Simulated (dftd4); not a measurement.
Input for dftd4:
```
$ dftd4 mol.xyz --func revpbe --charge 0 --json dftd4.json --noedisp --property

# file mol.xyz
8

S      1.75411790    -1.78962887     0.07332880
S      1.52958456    -0.06385551     1.13564303
S      1.91565693     1.61650911     0.04727578
S      0.12771566     2.07563782    -0.95606029
S     -1.36295301     1.78306853     0.41879447
S     -2.36887737     0.11051203    -0.23977795
S     -1.52527058    -1.63948521     0.44497305
S     -0.06997411    -2.09275791    -0.92417688
```

The S8 ring here is a distorted conformer, not the stable crown.

Problem. What does this run give for the partial charges in atom order, dispersion energy?

Solution. 
| Property | Value |
|---|---|
| partial charges in atom order | S1 0.00, S2 0.00, S3 0.00, S4 0.00, S5 0.00, S6 0.00, S7 0.00, S8 0.00 |
| dispersion energy | -39.07 kcal/mol |
